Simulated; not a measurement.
The numbers below are computed, except where a source is named.
Neutral lawrencium inside a hard spherical wall (all orbitals vanish at R), configuration held at [Rn] 5f14 7s2 7p1 and not refilled when levels cross. Code: a radial shooting solver on a logarithmic mesh with Libxc functionals. Model: scalar-relativistic Kohn-Sham, PBEsol, spin-unpolarised, spherical densities, finite nucleus; Fermi nuclear charge, rms radius 5.95 fm (estimated from 0.836 A^(1/3) + 0.57 fm). Eigenvalues in eV, with the zero of energy where the potential of the charges vanishes at infinity; a dash marks a level that is unbound or too diffuse for the functional's potential to be trusted. A positive occupied level is held by the wall or, in an anion where self-interaction has pushed it up, behind a barrier. The pressure on the wall is -dE/dV.

R (bohr)  E (hartree)  kinetic (hartree)    e(6p)    e(5f)   e(7s)  e(6d, empty)   e(7p)  e(6f, empty)  pressure (GPa)
free      -37483.4417          46587.241  -32.467  -14.397  -6.578        -3.015  -1.905             -               0
15        -37483.4415          46587.243  -32.445  -14.375  -6.559        -2.996  -1.887         1.834         0.00127
12        -37483.4402          46587.250  -32.352  -14.281  -6.485        -2.914  -1.800         2.767          0.0164
7         -37483.3806          46587.554  -30.879  -12.783  -5.341        -1.613   0.189         8.258            2.48
6         -37483.2936          46587.957  -29.678  -11.544  -4.209        -0.465   2.264        11.671            8.85
5         -37483.0539          46588.963  -27.565   -9.316  -1.596         1.819   6.932        17.756            36.6
4         -37482.2952          46591.941  -23.583   -4.929   5.511         6.954  18.893        29.929             197
3.5       -37481.3038          46595.807  -19.861   -0.715  13.918        12.285  32.080        41.211             540
3         -37479.0840          46604.450  -13.067    6.842  31.119        22.321  57.144        60.352            1740

Timing: 9 timed runs behind this took 0.17 to 0.22 s of wall time each (median 0.19 s), on one thread of Arm Neoverse V2. The hosts were shared, so the times are rough.
